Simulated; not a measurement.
**A barrier at the coupled-cluster level**

Start structure (SiH₂OF₂, singlet), relaxed at PBE0-D4/def2-TZVP:

Si1  (-0.331, 0.176, 0.098)
H2  (-1.555, 0.490, -0.638)
O3  (0.688, -0.581, -0.900)
H4  (1.550, -0.868, -0.597)
F5  (0.314, 1.502, 0.676)
F6  (-0.666, -0.718, 1.361)
(Å)

The step: SiH₂OF₂ ([OH][SiH]([F])[F]) → SiOF₂ ([O][Si]([F])[F]) + H₂; bonds formed: H2–H4; bonds broken: Si1–H2, O3–H4. Program: an electronic-structure code. Basis: def2-TZVPP and def2-QZVPP. Cores are frozen in the correlated methods. Extrapolation: Hartree–Fock as exp(−7.88 √X), correlation as X^−2.97. Energies below are by CCSD(T) at an estimated basis limit (MP2 extrapolated from triple and quadruple zeta, plus CCSD(T) − MP2 in triple zeta).

(1) What are the electronic barrier and the energy of the step, from the start structure to the end structure? (Judge from chemistry; the value comes from the calculation.)

No T1 diagnostic of these runs exceeds 0.016.

## Answers

(1) The calculation gives: Barrier 3.044 eV; step energy 2.526 eV (uphill); reverse barrier, their difference, 0.518 eV. Barrier and step energy count from the start structure, the reverse barrier from the end structure.

The saddle point: One imaginary mode of 1087i cm⁻¹.
```json
{"pair": "H2–H4", "start (Å)": "3.39", "saddle (Å)": "0.93", "end (Å)": "0.76"}
{"pair": "Si1–H2", "start (Å)": "1.46", "saddle (Å)": "1.72", "end (Å)": "2.18"}
{"pair": "O3–H4", "start (Å)": "0.96", "saddle (Å)": "1.52", "end (Å)": "2.50"}
```

Zero-point energy (harmonic, PBE0-D4): ZPE is 0.792 eV at the start and 0.671 eV at the saddle, so the barrier goes from 3.044 to 2.923 eV.

First-order rate constant out of the start structure at 898 K by transition-state theory, with harmonic vibrational free energies alone and no tunnelling: ΔA‡ = 3.024 eV, so k = (kB T/h) exp(−ΔA‡/kB T) ≈ 10^-4 s⁻¹ (an order of magnitude at best: rotation, the number of equivalent paths and anharmonicity are left out).

Labels in which every atom is bracketed show which atoms are joined, not bond orders.

For scale, one of the runs: CCSD(T)/def2-TZVPP, 163 basis functions, launched by `dft run in.yaml --threads 2 --pin off --events-out ev --progress --plain --max-ram 4352MiB`. The run took 45 s on 2 CPU threads of an Arm Neoverse V1 (shared host), with 1.3 GiB of host memory at its peak.
